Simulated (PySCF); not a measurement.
Someone meant to run PySCF with SCAN/aug-cc-pVDZ on H$_{3}$Si$_{2}$, charge +1, singlet, at a GFN2-xTB geometry (a state made from the parent by changing its charge).

Input for PySCF:
```python
from pyscf import gto, scf, dft

mol = gto.Mole()
mol.atom = '''
Si    1.08973843   -0.57099265    0.15543880
Si   -0.96008937    0.45684283   -0.11017245
H     1.49437671   -0.11502652   -0.13136218
H    -1.79656936    1.60018563   -0.54775697
H    -2.00745197   -0.44435350    0.39592494
'''
mol.basis = 'aug-cc-pvdz'
mol.charge = 1
mol.verbose = 4
mol.build()

mf = dft.RKS(mol)
mf.xc = 'scan'
mf.kernel()
```

What the program printed (banner, timings and long lists left out):

```
radial grids:
    Treutler-Ahlrichs [JCP 102, 346 (1995); DOI:10.1063/1.469408] (M4) radial grids

becke partition: Becke, JCP 88, 2547 (1988); DOI:10.1063/1.454033
pruning grids: <function nwchem_prune>
grids dens level: 3
symmetrized grids: False
atomic radii adjust function: <function treutler_atomic_radii_adjust>
small_rho_cutoff = 0
Set gradient conv threshold to 3.16228e-05
Initial guess from minao.
tot grids = 67784
init E= -580.601518299162
  HOMO = -0.239716887996768  LUMO = -0.213382497739833  gap/eV = 0.71660
cycle= 1 E= -579.340715240538  delta_E= 1.26  |g|= 0.286  |ddm|= 3.29
  HOMO = -0.464124050398821  LUMO = -0.430382397104959  gap/eV = 0.91816
cycle= 2 E= -578.988699048801  delta_E= 0.352  |g|= 0.746  |ddm|= 2.01
  HOMO = -0.461325632440713  LUMO = -0.437843746912351  gap/eV = 0.63897
cycle= 3 E= -579.360769449337  delta_E= -0.372  |g|= 0.163  |ddm|= 2.07
  HOMO = -0.421869613022071  LUMO = -0.41720459804388  gap/eV = 0.12694
cycle= 4 E= -579.373988270511  delta_E= -0.0132  |g|= 0.0376  |ddm|= 0.549
  HOMO = -0.426415957318752  LUMO = -0.419817645466809  gap/eV = 0.17955
cycle= 5 E= -579.368429443731  delta_E= 0.00556  |g|= 0.0793  |ddm|= 0.769
  HOMO = -0.425517598530158  LUMO = -0.419911036769361  gap/eV = 0.15256
cycle= 6 E= -579.374875943042  delta_E= -0.00645  |g|= 0.0198  |ddm|= 0.617
  HOMO = -0.423666370372872  LUMO = -0.420193376643956  gap/eV = 0.09450
cycle= 7 E= -579.375056506809  delta_E= -0.000181  |g|= 0.00782  |ddm|= 0.0722
  HOMO = -0.423742144712133  LUMO = -0.420152905292726  gap/eV = 0.09767
cycle= 8 E= -579.3750822998  delta_E= -2.58e-05  |g|= 0.00694  |ddm|= 0.105
  HOMO = -0.423363893256877  LUMO = -0.420338804025498  gap/eV = 0.08232
cycle= 9 E= -579.375116811801  delta_E= -3.45e-05  |g|= 0.00295  |ddm|= 0.0693
  HOMO = -0.423446158856691  LUMO = -0.420359073133578  gap/eV = 0.08400
cycle= 10 E= -579.375125552513  delta_E= -8.74e-06  |g|= 0.00128  |ddm|= 0.0317
  HOMO = -0.423382550098216  LUMO = -0.42037852949276  gap/eV = 0.08174
cycle= 11 E= -579.375126995102  delta_E= -1.44e-06  |g|= 0.000336  |ddm|= 0.00568
  HOMO = -0.423367098166803  LUMO = -0.420371955590336  gap/eV = 0.08150
cycle= 12 E= -579.375127127791  delta_E= -1.33e-07  |g|= 5.74e-05  |ddm|= 0.00327
  HOMO = -0.423371375093034  LUMO = -0.420374072357923  gap/eV = 0.08156
cycle= 13 E= -579.375127131282  delta_E= -3.49e-09  |g|= 2.8e-05  |ddm|= 0.000721
  HOMO = -0.423370819922951  LUMO = -0.420374140837124  gap/eV = 0.08154
cycle= 14 E= -579.375127131971  delta_E= -6.89e-10  |g|= 1.12e-05  |ddm|= 0.000119
  HOMO = -0.423368677046044  LUMO = -0.420374226088239  gap/eV = 0.08148
Extra cycle  E= -579.375127120514  delta_E= 1.15e-08  |g|= 0.0001  |ddm|= 0.000881
SCF not converged.
SCF energy = -579.375127120514
```

Q: Why isn't this the intended calculation, and what should change?

A: Atom 3 was placed far too close to atom 1. The run doesn't converge: `SCF not converged.`. Mend: move it back to a bonding distance.
```diff
-H     1.49437671   -0.11502652   -0.13136218
+    H     1.98893461    0.44226541   -0.48189672
```
The mended run converges to -580.38921 Eh.
